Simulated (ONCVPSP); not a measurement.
## uranium, ONCV: configuration errors across variants

```
Element                 : U
Generator               : ONCVPSP 4.0.1
Type                    : optimised norm-conserving Vanderbilt (ONCV)
Functional              : LDA (Perdew-Wang 92)
Relativity              : fully relativistic
Frozen core             : [Xe] 4f14 5d10
Valence charge          : 14
Reference configuration : 5f3 6s2 6p6 6d1 7s2
Partial waves           : 6s+7s: rc 2.30 bohr, ncon 5, nbas 10, qcut 4.5 1/bohr, 2 projectors; 6p: rc 2.85 bohr, ncon 3, nbas 7, qcut 4.6 1/bohr, 1 projector; 6d: rc 2.55 bohr, ncon 4, nbas 8, qcut 4.5 1/bohr, 2 projectors, debl 1.4 Ha; 5f: rc 1.65 bohr, ncon 3, nbas 7, qcut 11.6 1/bohr, 2 projectors, debl 1.5 Ha
Local potential         : polynomial inside 1.55 bohr (lpopt 5, dvloc0 6 Ha)
Core correction         : Teter function, fcfact 3, rcfact 1.2
```

Open shells are filled in proportion to 2j + 1.

All-electron excitation energies from the reference (eV): (1) 5f3 6s2 6p6 6d1 7s1 6.929; (2) 5f3 6s2 6p6 6d1 7s0 19.266; (3) 5f2 6s2 6p6 6d2 7s2 1.966.

A true bound ghost makes a file unfit for plane-wave use even where its test errors are small: the radial tests pick states by their node count and pass the ghost by.

Errors AE − PS in meV (a dash: test not solved or not reliable):

| change | (1) | (2) | (3) | bound ghosts | GHOST(+) flags above zero |
| --- | --- | --- | --- | --- | --- |
| base | 0.0 | -0.8 | +38 | none | none |
| all radii but the core radius scaled by about 0.81 (s 1.86, p 2.32, d 2.08, f 1.34 bohr); local potential polynomial inside 1.26 bohr (lpopt 5, dvloc0 6 Ha) | -3.6 | -3.1 | +59 | s, p3/2 | none |
| all radii but the core radius scaled by about 1.08 (s 2.48, p 3.06, d 2.74, f 1.78 bohr); local potential polynomial inside 1.66 bohr (lpopt 5, dvloc0 6 Ha) | -0.2 | -1.8 | +47 | none | none |
| all radii but the core radius scaled by about 1.18 (s 2.70, p 3.36, d 3.00, f 1.94 bohr); local potential polynomial inside 1.82 bohr (lpopt 5, dvloc0 6 Ha) | -0.4 | -2.9 | +67 | none | none |
| all radii but the core radius scaled by about 1.31 (s 3.00, p 3.72, d 3.34, f 2.16 bohr); local potential polynomial inside 2.02 bohr (lpopt 5, dvloc0 6 Ha) | -0.7 | -5.0 | +84 | none | none |

(1) Give the same row for: all radii but the core radius scaled by about 0.91 (s 2.08, p 2.58, d 2.32, f 1.50 bohr); local potential polynomial inside 1.40 bohr (lpopt 5, dvloc0 6 Ha).

Answers

(1) +0.1, 0.0, +35; bound ghosts: none; GHOST(+) flags above zero: s.

Timing: 6 timed runs behind this needed 9.7 to 12 s of wall time each (median 10 s), on one thread (processor not recorded).
